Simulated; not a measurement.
Complexes of Ta with 0 d electrons: r2SCAN-D4/def2-TZVP single points on relaxed structures, gas phase. Core potentials for Ta, no spin–orbit coupling. Binding counts from free atoms in the multiplicity of their measured ground term, without zero-point energy. Names give formal oxidation states. A dash marks a value that wasn't run or was left out as unsound. The structures are stationary points that may keep the symmetry of their start. Remarks come from the PBE and PBE0 runs and from stability tests at other levels; not every state was tested. HOMO above LUMO (over both spins in singlets and doublets, within one spin in higher multiplets; at PBE or PBE0), or a gap under 0.15 eV within one spin, warns that the state may not be the lowest or that an electron is smeared out.

```json
{"species": "Ta(CH2)Cl3 (CH2Cl3Ta)", "atoms": "7", "state": "singlet", "geometry": "r2SCAN-D4/def2-SVP", "HOMO (eV)": "-6.06", "LUMO (eV)": "-3.52", "gap (eV)": "2.54", "vertical IE (eV)": "8.59", "vertical triplet (eV)": "1.94", "binding per atom (eV)": "4.06", "point group (within 0.1 Å)": "Cs", "remarks": "restricted SCF unstable in HF"}
{"species": "TaS(OiPr)3 (C9H21O3STa)", "atoms": "35", "state": "singlet", "geometry": "PBE-D4/def2-SVP", "HOMO (eV)": "-6.09", "LUMO (eV)": "-1.45", "gap (eV)": "4.64", "vertical IE (eV)": "–", "vertical triplet (eV)": "4.01", "binding per atom (eV)": "4.32", "point group (within 0.1 Å)": "–", "remarks": "gap within one spin near zero at PBE or PBE0 (+1 doublet)"}
{"species": "Ta(NH)(OH)3 (TaNO3H4)", "atoms": "9", "state": "singlet", "geometry": "PBE0-D4/def2-SVP", "HOMO (eV)": "-6.55", "LUMO (eV)": "-0.29", "gap (eV)": "6.26", "vertical IE (eV)": "9.57", "vertical triplet (eV)": "5.50", "binding per atom (eV)": "4.46", "point group (within 0.1 Å)": "C3v", "remarks": "gap within one spin near zero at PBE or PBE0 (+1 doublet), gap within one spin near zero at PBE or PBE0 (triplet)"}
{"species": "TaF5", "atoms": "6", "state": "singlet", "geometry": "PBE0-D4/def2-SVP", "HOMO (eV)": "-10.70", "LUMO (eV)": "-3.26", "gap (eV)": "7.44", "vertical IE (eV)": "13.98", "vertical triplet (eV)": "–", "binding per atom (eV)": "5.29", "point group (within 0.1 Å)": "D3h", "remarks": "gap within one spin near zero at PBE or PBE0 (+1 doublet), HOMO above LUMO (+1 doublet), gap within one spin near zero at PBE or PBE0 (triplet)"}
{"species": "Ta(NH)Cl3 (TaNCl3H)", "atoms": "6", "state": "singlet", "geometry": "PBE0-D4/def2-SVP", "HOMO (eV)": "-7.60", "LUMO (eV)": "-3.05", "gap (eV)": "4.55", "vertical IE (eV)": "10.23", "vertical triplet (eV)": "4.17", "binding per atom (eV)": "4.17", "point group (within 0.1 Å)": "C3v", "remarks": "gap within one spin near zero at PBE or PBE0 (+1 doublet), gap within one spin near zero at PBE or PBE0 (triplet)"}
{"species": "TaSF3", "atoms": "5", "state": "singlet", "geometry": "PBE0-D4/def2-SVP", "HOMO (eV)": "-7.45", "LUMO (eV)": "-2.89", "gap (eV)": "4.56", "vertical IE (eV)": "10.53", "vertical triplet (eV)": "3.97", "binding per atom (eV)": "5.12", "point group (within 0.1 Å)": "C3v", "remarks": "–"}
{"species": "TaS(NMe2)3 (C6H18N3STa)", "atoms": "29", "state": "singlet", "geometry": "PBE-D4/def2-SVP", "HOMO (eV)": "-5.18", "LUMO (eV)": "-1.31", "gap (eV)": "3.88", "vertical IE (eV)": "–", "vertical triplet (eV)": "3.67", "binding per atom (eV)": "4.07", "point group (within 0.1 Å)": "–", "remarks": "gap within one spin near zero at PBE or PBE0 (triplet)"}
{"species": "TaS(OH)3 (TaSO3H3)", "atoms": "8", "state": "singlet", "geometry": "PBE-D4/def2-SVP", "HOMO (eV)": "-6.65", "LUMO (eV)": "-1.84", "gap (eV)": "4.81", "vertical IE (eV)": "9.57", "vertical triplet (eV)": "4.12", "binding per atom (eV)": "4.55", "point group (within 0.1 Å)": "C3v", "remarks": "–"}
{"species": "Ta(NMe)(OiPr)3 (C10H24NO3Ta)", "atoms": "39", "state": "singlet", "geometry": "r2SCAN-D4/def2-SVP", "HOMO (eV)": "-5.35", "LUMO (eV)": "-0.40", "gap (eV)": "4.95", "vertical IE (eV)": "–", "vertical triplet (eV)": "4.58", "binding per atom (eV)": "4.29", "point group (within 0.1 Å)": "–", "remarks": "–"}
```

The gap (eV) runs from 2.54 (Ta(CH2)Cl3) to 7.44 (TaF5). The vertical IE (eV) runs from 8.59 (Ta(CH2)Cl3) to 13.98 (TaF5). The vertical triplet (eV) runs from 1.94 (Ta(CH2)Cl3) to 5.50 (Ta(NH)(OH)3).

Wall-clock times, where recorded: PBE0-D4/def2-TZVP single point (9 runs, 5 to 39 atoms), 1.9 to 11 s each on 2 to 4 threads, plus one NVIDIA H100 GPU for 3 of the runs; PBE0-D4/def2-SVP relaxation (4 runs, 5 to 9 atoms), 8.5 to 12 s each on 2 to 4 threads; r2SCAN-D4/def2-TZVP single point (24 runs, 5 to 39 atoms), 3 to 58 s each on 2 to 4 threads, plus one NVIDIA H100 GPU for 6 of the runs; r2SCAN-D4/def2-SVP relaxation (2 runs, 7 to 39 atoms), 16 to 60 s each on 2 to 4 threads, plus one NVIDIA H100 GPU for one of the runs; PBE-D4/def2-SVP relaxation (3 runs, 8 to 35 atoms), 12 s to 2.1 min each on 2 to 4 threads, plus one NVIDIA H100 GPU for 2 of the runs. They ran on 2 to 4 threads of various AMD EPYC and Arm Neoverse processors, plus one NVIDIA H100 GPU for 12 of the runs. Launch command of the longest: `dft run in.yaml --threads 2 --pin off --events-out ev --progress --plain --max-ram 22528MiB --backend cuda --devices 0, --max-vram 18GiB`. The times give a sense of scale, and aren't a controlled comparison. The hosts and some GPUs were shared, and the program was a development build.
